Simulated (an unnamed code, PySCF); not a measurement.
C₅H₁₂Si, SMILES C1[Si@@H]([C@H](C1)C)C. Atoms are numbered in the order given.

```xyz
18

C     -1.6782    -1.6607     0.3110
C     -0.8704    -0.5492    -0.3259
C     -1.4139     0.9012    -0.2028
C     -0.0979     1.7186    -0.2679
Si     0.7649     0.1490     0.3550
C      2.4237    -0.3911    -0.3368
H     -1.8121    -1.4885     1.3914
H     -1.1870    -2.6394     0.1929
H     -2.6843    -1.7430    -0.1352
H     -0.7061    -0.7636    -1.3988
H     -2.1782     1.1748    -0.9514
H     -1.8813     1.0277     0.7895
H      0.1840     1.9347    -1.3118
H     -0.0781     2.6601     0.2981
H      0.7985     0.0923     1.8542
H      2.4196    -0.3606    -1.4371
H      3.2314     0.2666     0.0215
H      2.6636    -1.4192    -0.0223
```

Geometry: PBE0-D3(BJ)/def2-SVP. The structure was generated by enumeration; whether it is a known compound was not checked.

Two levels are set side by side: PBE-D3(BJ)/def2-SVP (unnamed code) and PBE0-D3(BJ)/def2-SVP (unnamed code). Each level has its own optimised geometry; the coordinates shown are those of the second. Frequencies come from the Hessian of PySCF at each geometry. Differences are taken from unrounded values.

| quantity | PBE0-D3(BJ) | PBE-D3(BJ) | PBE-D3(BJ) minus PBE0-D3(BJ) |
|---|---|---|---|
| mean bond length (Å) | 1.329 | 1.338 | 0.009 |
| bond C1–C2 (Å) | 1.514 | 1.522 | 0.008 |
| bond C2–C3 (Å) | 1.554 | 1.564 | 0.010 |
| bond C2–Si5 (Å) | 1.904 | 1.919 | 0.015 |
| bond C3–C4 (Å) | 1.551 | 1.560 | 0.009 |
| bond C4–Si5 (Å) | 1.896 | 1.910 | 0.014 |
| bond Si5–C6 (Å) | 1.877 | 1.889 | 0.012 |
| bond C1–H7 (Å) | 1.102 | 1.110 | 0.008 |
| bond C1–H8 (Å) | 1.101 | 1.110 | 0.008 |
| bond C1–H9 (Å) | 1.104 | 1.112 | 0.008 |
| bond C2–H10 (Å) | 1.106 | 1.114 | 0.008 |
| bond C3–H11 (Å) | 1.104 | 1.113 | 0.009 |
| bond C3–H12 (Å) | 1.104 | 1.112 | 0.008 |
| bond C4–H13 (Å) | 1.103 | 1.111 | 0.008 |
| bond C4–H14 (Å) | 1.099 | 1.107 | 0.008 |
| bond Si5–H15 (Å) | 1.501 | 1.511 | 0.011 |
| bond C6–H16 (Å) | 1.101 | 1.109 | 0.008 |
| highest harmonic wavenumber (cm⁻¹) | 3164 | 3076 | -88 |
| mean harmonic wavenumber (cm⁻¹) | 1427 | 1381 | -45 |
| zero-point energy (kcal/mol) | 97.89 | 94.79 | -3.10 |

GGA bonds tend to be longer and softer than those of functionals with exact exchange. Differences between two approximate levels are no errors against the true value.
